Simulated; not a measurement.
`F[SiH](Cl)C(F)(F)F` + HCl → `F[SiH](Cl)Cl` + `FC(F)F`  (ligand exchange at the Si–C bond)

Program: an electronic-structure code. Geometries: PBE0-D4/def2-TZVP. ΔE: electronic, gas phase. CCSD(T)/CBS is the MP2 limit (def2-TZVPP, def2-QZVPP) plus CCSD(T) − MP2 in def2-TZVPP, frozen cores. This one scheme is used for every species.

`F[SiH](Cl)C(F)(F)F`:

```xyz
8

F     1.484    1.034   -1.017
Si    0.800   -0.268   -0.436
Cl    0.194   -1.467   -1.944
C    -0.760    0.310    0.538
F    -0.413    1.142    1.535
F    -1.645    0.953   -0.232
F    -1.392   -0.736    1.095
H     1.732   -0.968    0.461
```

HCl:

Cartesian coordinates in Å:
```
Cl 0.246 -0.075 -0.586
H -0.246 0.075 0.586
```

`F[SiH](Cl)Cl`:

```xyz
5

F    -0.513    1.013   -1.155
Si    0.076    0.083   -0.020
Cl    0.251   -1.793   -0.759
Cl   -1.204    0.100    1.547
H     1.389    0.596    0.387
```

`FC(F)F`:

```xyz
5

F     0.641   -0.896    0.712
C    -0.052    0.012    0.028
F     0.686    1.115   -0.078
F    -0.279   -0.463   -1.195
H    -0.995    0.232    0.533
```

```json
{"species": "`F[SiH](Cl)C(F)(F)F`", "CCSD(T)/CBS(def2) energy (Eh)": "-1186.79275"}
{"species": "HCl", "CCSD(T)/CBS(def2) energy (Eh)": "-460.38127"}
{"species": "`F[SiH](Cl)Cl`", "CCSD(T)/CBS(def2) energy (Eh)": "-1309.19911"}
{"species": "`FC(F)F`", "CCSD(T)/CBS(def2) energy (Eh)": "-338.02896"}
```

(1) Work out ΔE.

(2) What do rigid-rotor, harmonic-oscillator terms from PBE0-D4/def2-TZVP frequencies (298.15 K, 1 bar) make of the CCSD(T)/CBS value? (An estimate is asked.)

Largest T1 diagnostic among the species: 0.012.

Answers

(1) ΔE = (-1309.19911) + (-338.02896) − (-1186.79275) − (-460.38127) = -0.05405 Eh = -141.9 kJ/mol.

(2) Computed: ΔZPE = +15.7 kJ/mol, ΔH = -130.6 kJ/mol, ΔS = 9 J/(mol·K), ΔG = -133.2 kJ/mol. Modes under 50 cm⁻¹ make the entropy rough.

In def2-TZVPP, CCSD(T) changes the Hartree–Fock value by +17.7 kJ/mol (the triples alone add +1.9 kJ/mol) and MP2 changes it by +9.3 kJ/mol. The D4 term adds +3.6 kJ/mol with B3LYP and +2.3 kJ/mol with PBE0; it sums over pairs of atoms, weighted by their polarisabilities, and B3LYP, whose exchange is more repulsive, gets the larger term.

B3LYP here is the variant with VWN-RPA as its local correlation; programs differ in this.

Wall times of runs on species here (2 to 8 atoms): PBE0-D4/def2-TZVPP single point (4 runs), 0.2 to 4.1 s each; PBE0-D4/def2-TZVP relaxation (4 runs), 0.65 to 44 s each; CCSD(T)/def2-TZVPP single point (4 runs), 0.25 s to 5.8 min each; MP2/def2-QZVPP single point (2 runs), 8 to 21 s each; CCSD(T)/def2-QZVPP single point (2 runs), 0.95 to 44 s each; PBE0-D4/def2-TZVP vibrational analysis (4 runs), 1.5 s to 2.7 min each. They ran on 2 to 4 threads of Arm Neoverse V2 (where recorded). Some hosts were shared, and the program was a development build.
